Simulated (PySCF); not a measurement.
Members of one series of related molecules.

All values: CAM-B3LYP/def2-SVPD (PySCF) at PBE0-D3(BJ)/def2-SVP geometries, gas phase, one conformer each. Core orbitals are frozen in the response; Δα² is half the sum of the squared differences of the principal polarisabilities.

**Question.** Rank by vertical ionisation energy (ΔSCF), highest first.
A. `C=CO[SiH2]CC#N`
B. `C=CO[SiH2]C(C)=O`
C. `[SiH2](C1CCC1)OC=C`

**Answer.** A (9.60 eV), B (9.31 eV), C (9.03 eV).

**Question.** Rank by mean static polarisability, highest first.
A. `C=CO[SiH2]CC#N`
B. `C=CO[SiH2]C(C)=O`
C. `C=CO[SiH2]OC(C)C`
D. `C=CO[SiH2]C1CCC1`

**Answer.** D (14.65 Å³), C (14.03 Å³), B (12.46 Å³), A (11.99 Å³).

All values together:

```json
{"SMILES": "C=CO[SiH2]C(C)=O", "formula": "C4H8O2Si", "μ (D)": "2.15", "HOMO (eV)": "-8.44", "LUMO (eV)": "-0.24", "α (Å³)": "12.46", "Δα (Å³)": "5.75", "electrons": "62", "α per electron (Å³)": "0.201", "ΔSCF removal energy (eV)": "9.31"}
{"SMILES": "C=CO[SiH2]C1CCC1", "formula": "C6H12OSi", "μ (D)": "1.05", "HOMO (eV)": "-8.18", "LUMO (eV)": "1.29", "α (Å³)": "14.65", "Δα (Å³)": "4.95", "electrons": "70", "α per electron (Å³)": "0.209", "ΔSCF removal energy (eV)": "9.03"}
{"SMILES": "C=CO[SiH2]CC#N", "formula": "C4H7NOSi", "μ (D)": "3.88", "HOMO (eV)": "-8.71", "LUMO (eV)": "0.85", "α (Å³)": "11.99", "Δα (Å³)": "5.74", "electrons": "60", "α per electron (Å³)": "0.200", "ΔSCF removal energy (eV)": "9.60"}
{"SMILES": "C=CO[SiH2]OC(C)C", "formula": "C5H12O2Si", "μ (D)": "1.16", "HOMO (eV)": "-8.31", "LUMO (eV)": "1.23", "α (Å³)": "14.03", "Δα (Å³)": "4.72", "electrons": "72", "α per electron (Å³)": "0.195", "ΔSCF removal energy (eV)": "9.19"}
```

Conformers: `[CH2:1]=[CH:2][O:3][SiH2:4][C:5]([CH3:6])=[O:7]` with C1–C2–O3–Si4 -179°, C2–O3–Si4–C5 177°, O3–Si4–C5–C6 -1°; `[CH2:1]=[CH:2][O:3][SiH2:4][CH:5]1[CH2:6][CH2:7][CH2:8]1` with C1–C2–O3–Si4 -1°, C2–O3–Si4–C5 180°, O3–Si4–C5–C6 164°, Si4–C5–C6–C7 -100°, C5–C6–C7–C8 -16°, C6–C7–C8–C5 16°, Si4–C5–C8–C7 99°; `[CH2:1]=[CH:2][O:3][SiH2:4][CH2:5][C:6]#[N:7]` with C1–C2–O3–Si4 -1°, C2–O3–Si4–C5 -179°, O3–Si4–C5–C6 180°; `[CH2:1]=[CH:2][O:3][SiH2:4][O:5][CH:6]([CH3:7])[CH3:8]` with C1–C2–O3–Si4 -8°, C2–O3–Si4–O5 -175°, O3–Si4–O5–C6 61°, Si4–O5–C6–C7 98°.

Timing: 4 timed runs behind this (TDDFT CAM-B3LYP/def2-SVPD; inputs of 14 to 20 atoms) took 2.2 to 7.6 min of wall time each, on one thread of Arm Neoverse N1 or Intel Xeon at 2.5 GHz. The hosts were shared with other jobs.
